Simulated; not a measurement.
**Nudged elastic band run: CH5BOS**

Input file:

```yaml
crystal:
  periodic: [false, false, false]
  atoms:
    - { symbol: B, position_ang: [-1.624486, 0.629557, 0.100347] }
    - { symbol: S, position_ang: [0.016421, 1.305643, 0.077108] }
    - { symbol: C, position_ang: [1.085779, -0.220916, 0.276397] }
    - { symbol: O, position_ang: [0.817146, -1.229781, -0.642954] }
    - { symbol: H, position_ang: [-2.525089, 1.417385, -0.028196] }
    - { symbol: H, position_ang: [-1.797714, -0.552161, 0.240587] }
    - { symbol: H, position_ang: [0.893833, -0.632482, 1.276762] }
    - { symbol: H, position_ang: [2.121945, 0.162699, 0.226947] }
    - { symbol: H, position_ang: [1.012155, -0.879925, -1.526997] }
basis:
  gaussian: { orbitals: cc-pVDZ }
hamiltonian:
  xc: r2scan
neb:
  order_check: false
  images: 7
  f_tol: 0.05
  max_iterations: 60
  final_atoms:
    - { symbol: B, position_ang: [-1.72998739, 0.80271847, 0.1160983] }
    - { symbol: S, position_ang: [-0.04683003, 1.33957029, -0.21923993] }
    - { symbol: C, position_ang: [0.91748602, 0.18097305, 0.75282832] }
    - { symbol: O, position_ang: [1.48208989, -1.18991062, -0.65486126] }
    - { symbol: H, position_ang: [-2.62103294, 1.45774306, -0.3616127] }
    - { symbol: H, position_ang: [-1.909137, -0.18065979, 0.78545719] }
    - { symbol: H, position_ang: [1.33286611, -1.83926187, 0.05500079] }
    - { symbol: H, position_ang: [1.93497947, 0.63855973, 0.66809542] }
    - { symbol: H, position_ang: [0.63955587, -1.20971332, -1.14176512] }
  initial_path:
    images:
      - { positions_ang: [[-1.624486, 0.629557, 0.100347], [0.016421, 1.305643, 0.077108], [1.085779, -0.220916, 0.276397], [0.817146, -1.229781, -0.642954], [-2.525089, 1.417385, -0.028196], [-1.797714, -0.552161, 0.240587], [0.893833, -0.632482, 1.276762], [2.121945, 0.162699, 0.226947], [1.012155, -0.879925, -1.526997]] }
      - { positions_ang: [[-1.62927398, 0.64719629, 0.11807409], [0.00018353, 1.31162575, 0.01601623], [1.0832168, -0.18391493, 0.28642812], [0.84761367, -1.21561314, -0.60809813], [-2.5308514, 1.41034125, -0.04268047], [-1.78830627, -0.50592423, 0.33707614], [0.83853167, -0.7746582, 1.14204686], [2.11271621, 0.20970047, 0.24599934], [1.06615978, -0.89873427, -1.49486117]] }
      - { positions_ang: [[-1.63406196, 0.66483558, 0.13580117], [-0.01605395, 1.3176085, -0.04507555], [1.08065461, -0.14691386, 0.29645924], [0.87808134, -1.20144527, -0.57324226], [-2.53661381, 1.40329751, -0.05716494], [-1.77889855, -0.45968746, 0.43356528], [0.78323033, -0.91683441, 1.00733172], [2.10348742, 0.25670195, 0.26505167], [1.12016457, -0.91754354, -1.46272534]] }
      - { positions_ang: [[-1.63884994, 0.68247487, 0.15352826], [-0.03229142, 1.32359125, -0.10616732], [1.07809241, -0.10991279, 0.30649036], [0.90854901, -1.18727741, -0.53838639], [-2.54237621, 1.39625376, -0.07164941], [-1.76949082, -0.41345069, 0.53005442], [0.727929, -1.05901061, 0.87261658], [2.09425863, 0.30370342, 0.28410401], [1.17416935, -0.93635281, -1.43058951]] }
      - { positions_ang: [[-1.64363792, 0.70011416, 0.17125535], [-0.0485289, 1.329574, -0.1672591], [1.07553022, -0.07291172, 0.31652148], [0.93901667, -1.17310954, -0.50353053], [-2.54813862, 1.38921002, -0.08613388], [-1.7600831, -0.36721392, 0.62654356], [0.67262767, -1.20118681, 0.73790144], [2.08502984, 0.35070489, 0.30315634], [1.22817414, -0.95516208, -1.39845368]] }
      - { positions_ang: [[-1.66522528, 0.72576524, 0.15746608], [-0.04810418, 1.33207307, -0.18025431], [1.03601917, -0.00944053, 0.42559819], [1.07478498, -1.17730981, -0.54136321], [-2.5663622, 1.40634328, -0.15500358], [-1.79734657, -0.32057538, 0.66627197], [0.83768728, -1.36070558, 0.56717628], [2.04751725, 0.4226686, 0.39439111], [1.08101957, -1.01879989, -1.33428154]] }
      - { positions_ang: [[-1.68681265, 0.75141631, 0.14367682], [-0.04767946, 1.33457215, -0.19324952], [0.99650812, 0.05403067, 0.5346749], [1.21055328, -1.18151008, -0.57919589], [-2.58458578, 1.42347654, -0.22387329], [-1.83461005, -0.27393685, 0.70600038], [1.00274689, -1.52022434, 0.39645112], [2.01000466, 0.49463231, 0.48562588], [0.933865, -1.0824377, -1.2701094]] }
      - { positions_ang: [[-1.70840002, 0.77706739, 0.12988756], [-0.04725475, 1.33707122, -0.20624472], [0.95699707, 0.11750186, 0.64375161], [1.34632159, -1.18571035, -0.61702858], [-2.60280936, 1.4406098, -0.29274299], [-1.87187353, -0.22729832, 0.74572878], [1.1678065, -1.67974311, 0.22572596], [1.97249207, 0.56659602, 0.57686065], [0.78671043, -1.14607551, -1.20593726]] }
      - { positions_ang: [[-1.72998739, 0.80271847, 0.1160983], [-0.04683003, 1.33957029, -0.21923993], [0.91748602, 0.18097305, 0.75282832], [1.48208989, -1.18991062, -0.65486126], [-2.62103294, 1.45774306, -0.3616127], [-1.909137, -0.18065979, 0.78545719], [1.33286611, -1.83926187, 0.05500079], [1.93497947, 0.63855973, 0.66809542], [0.63955587, -1.20971332, -1.14176512]] }
```

Command:

```bash
$ dft run input.yaml --threads 2 --pin off --max-ram 3072MiB --backend cpu --events-out ev --progress --plain --runs-dir out
```

Output, in part (warnings, iteration lines, the closing report on the highest movable image, with atoms numbered from 0):

```
NEB end point (image 0): max|allowed force component| = 1.308e-2 eV/Å (the criterion of neb.relax_end_points is 1.000e-2)
NEB end point (image 8): max|allowed force component| = 1.430e-2 eV/Å (the criterion of neb.relax_end_points is 1.000e-2)
NEB iter   1: max|band force component| = 2.316e1 eV/Å  barrier→ = 6.2227 eV  barrier← = 2.9925 eV  Δτ_max = 0.1994 Å  (254 SCF iters)
NEB iter   2: max|band force component| = 3.739e0 eV/Å  barrier→ = 4.0030 eV  barrier← = 0.7728 eV  Δτ_max = 0.1949 Å  (244 SCF iters)
NEB iter   3: max|band force component| = 1.939e0 eV/Å  barrier→ = 3.9349 eV  barrier← = 0.7047 eV  Δτ_max = 0.2000 Å  (240 SCF iters)
NEB iter   4: max|band force component| = 1.739e0 eV/Å  barrier→ = 3.6754 eV  barrier← = 0.4452 eV  Δτ_max = 0.1985 Å  (239 SCF iters)
NEB iter   5: max|band force component| = 1.994e0 eV/Å  barrier→ = 3.3783 eV  barrier← = 0.1481 eV  Δτ_max = 0.1981 Å  (229 SCF iters)
NEB iter   6: max|band force component| = 1.963e0 eV/Å  barrier→ = 3.3375 eV  barrier← = 0.1074 eV  Δτ_max = 0.0856 Å  (222 SCF iters)
NEB iter   7: max|band force component| = 9.387e-1 eV/Å  barrier→ = 3.3030 eV  barrier← = 0.0728 eV  Δτ_max = 0.0996 Å  (208 SCF iters)
NEB iter   8: max|band force component| = 5.960e-1 eV/Å  barrier→ = 3.3001 eV  barrier← = 0.0699 eV  Δτ_max = 0.0992 Å  (211 SCF iters)
NEB iter   9: max|band force component| = 2.383e-1 eV/Å  barrier→ = 3.2979 eV  barrier← = 0.0677 eV  CI = image 6  Δτ_max = 0.1986 Å  (215 SCF iters)
NEB iter  10: max|band force component| = 2.128e0 eV/Å  barrier→ = 3.4062 eV  barrier← = 0.1760 eV  CI = image 6  Δτ_max = 0.1009 Å  (227 SCF iters)
NEB iter  11: max|band force component| = 8.919e-1 eV/Å  barrier→ = 3.3614 eV  barrier← = 0.1312 eV  CI = image 6  Δτ_max = 0.1943 Å  (211 SCF iters)
NEB iter  12: max|band force component| = 1.077e0 eV/Å  barrier→ = 3.3449 eV  barrier← = 0.1147 eV  CI = image 6  Δτ_max = 0.1000 Å  (221 SCF iters)
NEB iter  13: max|band force component| = 8.212e-1 eV/Å  barrier→ = 3.3050 eV  barrier← = 0.0748 eV  CI = image 6  Δτ_max = 0.1986 Å  (211 SCF iters)
NEB iter  14: max|band force component| = 4.914e-1 eV/Å  barrier→ = 3.2679 eV  barrier← = 0.0377 eV  CI = image 6  Δτ_max = 0.0877 Å  (229 SCF iters)
NEB iter  15: max|band force component| = 3.471e-1 eV/Å  barrier→ = 3.2613 eV  barrier← = 0.0312 eV  CI = image 6  Δτ_max = 0.1987 Å  (212 SCF iters)
NEB iter  16: max|band force component| = 5.044e-1 eV/Å  barrier→ = 3.2828 eV  barrier← = 0.0526 eV  CI = image 7  Δτ_max = 0.1004 Å  (218 SCF iters)
NEB iter  17: max|band force component| = 6.737e-1 eV/Å  barrier→ = 3.2766 eV  barrier← = 0.0464 eV  CI = image 6  Δτ_max = 0.0499 Å  (211 SCF iters)
NEB iter  18: max|band force component| = 1.833e-1 eV/Å  barrier→ = 3.2632 eV  barrier← = 0.0330 eV  CI = image 6  Δτ_max = 0.0993 Å  (215 SCF iters)
NEB iter  19: max|band force component| = 3.235e-1 eV/Å  barrier→ = 3.2785 eV  barrier← = 0.0483 eV  CI = image 6  Δτ_max = 0.0501 Å  (211 SCF iters)
NEB iter  20: max|band force component| = 2.387e-1 eV/Å  barrier→ = 3.2895 eV  barrier← = 0.0594 eV  CI = image 6  Δτ_max = 0.0502 Å  (213 SCF iters)
NEB iter  21: max|band force component| = 1.373e-1 eV/Å  barrier→ = 3.2979 eV  barrier← = 0.0678 eV  CI = image 6  Δτ_max = 0.0500 Å  (215 SCF iters)
NEB iter  22: max|band force component| = 1.187e-1 eV/Å  barrier→ = 3.3036 eV  barrier← = 0.0734 eV  CI = image 6  Δτ_max = 0.0500 Å  (213 SCF iters)
NEB iter  23: max|band force component| = 1.189e-1 eV/Å  barrier→ = 3.3046 eV  barrier← = 0.0744 eV  CI = image 6  Δτ_max = 0.0251 Å  (214 SCF iters)
NEB iter  24: max|band force component| = 9.123e-2 eV/Å  barrier→ = 3.3005 eV  barrier← = 0.0704 eV  CI = image 6  Δτ_max = 0.0250 Å  (207 SCF iters)
NEB iter  25: max|band force component| = 1.199e-1 eV/Å  barrier→ = 3.2977 eV  barrier← = 0.0675 eV  CI = image 6  Δτ_max = 0.0250 Å  (210 SCF iters)
NEB iter  26: max|band force component| = 1.383e-1 eV/Å  barrier→ = 3.2954 eV  barrier← = 0.0652 eV  CI = image 6  Δτ_max = 0.0250 Å  (215 SCF iters)
NEB iter  27: max|band force component| = 1.464e-1 eV/Å  barrier→ = 3.2939 eV  barrier← = 0.0638 eV  CI = image 6  Δτ_max = 0.0125 Å  (214 SCF iters)
NEB iter  28: max|band force component| = 1.261e-1 eV/Å  barrier→ = 3.2934 eV  barrier← = 0.0632 eV  CI = image 6  Δτ_max = 0.0125 Å  (207 SCF iters)
NEB iter  29: max|band force component| = 1.218e-1 eV/Å  barrier→ = 3.2929 eV  barrier← = 0.0627 eV  CI = image 6  Δτ_max = 0.0250 Å  (214 SCF iters)
NEB iter  30: max|band force component| = 5.897e-2 eV/Å  barrier→ = 3.2921 eV  barrier← = 0.0619 eV  CI = image 6  Δτ_max = 0.0499 Å  (215 SCF iters)
NEB iter  31: max|band force component| = 5.330e-2 eV/Å  barrier→ = 3.2915 eV  barrier← = 0.0614 eV  CI = image 6  Δτ_max = 0.0499 Å  (214 SCF iters)
NEB iter  32: max|band force component| = 7.279e-2 eV/Å  barrier→ = 3.2914 eV  barrier← = 0.0612 eV  CI = image 6  Δτ_max = 0.0250 Å  (215 SCF iters)
NEB iter  33: max|band force component| = 3.307e-2 eV/Å  barrier→ = 3.2914 eV  barrier← = 0.0612 eV  CI = image 6  Δτ_max = 0.0000 Å  (404 SCF iters)
Total energy: -14671.16927421 eV, -539.1555263514 hartree
Atom 0 at    -1.665734     0.716555     0.130741 Å, force    -0.002252    -0.001804     0.000061 eV/Å
Atom 1 at    -0.000210     1.341065    -0.147023 Å, force     0.003518    -0.000822    -0.000733 eV/Å
Atom 2 at     1.004702     0.122094     0.633112 Å, force    -0.000034     0.000440     0.001000 eV/Å
Atom 3 at     1.414589    -1.334889    -0.692843 Å, force    -0.000973    -0.000751    -0.002562 eV/Å
Atom 4 at    -2.568239     1.401703    -0.272127 Å, force    -0.000177     0.000112     0.000433 eV/Å
Atom 5 at    -1.813686    -0.339026     0.685176 Å, force     0.000199     0.000955     0.000096 eV/Å
Atom 6 at     0.945443    -1.203279     0.312976 Å, force     0.000216     0.001715     0.002164 eV/Å
Atom 7 at     2.038671     0.515418     0.628448 Å, force    -0.001025     0.000405     0.000739 eV/Å
Atom 8 at     0.644453    -1.219620    -1.278460 Å, force     0.000528    -0.000248    -0.001198 eV/Å
Dipole moment:    -0.189789     0.069000    -0.128252 e Å
```

It converged. The profile has 2 maxima (images 1, 6) with wells between them (image 3): this band takes more than one step, which may be the mechanism or a detour left from its start path. A structure lower than the first end lies on the path between it and the top, so the climb from that side starts below the end, which may itself be a saddle point or a shallow side well. Neighbouring images differ by up to 1.7 eV, so the band resolves the path poorly. A vibrational analysis at the climbing image gives one clearly imaginary mode, 691i cm⁻¹: a first-order saddle point. The orbitals stay closed-shell, which can raise the energy where a bond breaks towards radicals; this wasn't checked here.

Final band (atoms are numbered from 1 in the order of the input):

```json
{"image": "0", "path coordinate (Å)": "0.00", "energy (kcal/mol)": "0.0", "C3–O4 (Å)": "1.39", "C3–H7 (Å)": "1.10", "O4–H7 (Å)": "2.01"}
{"image": "1", "path coordinate (Å)": "0.64", "energy (kcal/mol)": "1.6", "C3–O4 (Å)": "1.40", "C3–H7 (Å)": "1.10", "O4–H7 (Å)": "2.02"}
{"image": "2", "path coordinate (Å)": "1.27", "energy (kcal/mol)": "1.3", "C3–O4 (Å)": "1.40", "C3–H7 (Å)": "1.11", "O4–H7 (Å)": "2.11"}
{"image": "3", "path coordinate (Å)": "1.90", "energy (kcal/mol)": "-0.1", "C3–O4 (Å)": "1.39", "C3–H7 (Å)": "1.10", "O4–H7 (Å)": "2.09"}
{"image": "4", "path coordinate (Å)": "2.54", "energy (kcal/mol)": "-0.1", "C3–O4 (Å)": "1.39", "C3–H7 (Å)": "1.11", "O4–H7 (Å)": "2.11"}
{"image": "5", "path coordinate (Å)": "3.17", "energy (kcal/mol)": "36.2", "C3–O4 (Å)": "1.58", "C3–H7 (Å)": "1.09", "O4–H7 (Å)": "1.64"}
{"image": "6", "path coordinate (Å)": "3.80", "energy (kcal/mol)": "75.9", "C3–O4 (Å)": "2.01", "C3–H7 (Å)": "1.36", "O4–H7 (Å)": "1.12"}
{"image": "7", "path coordinate (Å)": "4.28", "energy (kcal/mol)": "74.8", "C3–O4 (Å)": "2.18", "C3–H7 (Å)": "1.85", "O4–H7 (Å)": "0.99"}
{"image": "8", "path coordinate (Å)": "4.76", "energy (kcal/mol)": "74.5", "C3–O4 (Å)": "2.04", "C3–H7 (Å)": "2.18", "O4–H7 (Å)": "0.97"}
```

Run time: 2.9 min on 2 threads of AMD EPYC 9R45 96-Core Processor (Zen 5) (shared host), peak memory 0.16 GiB.
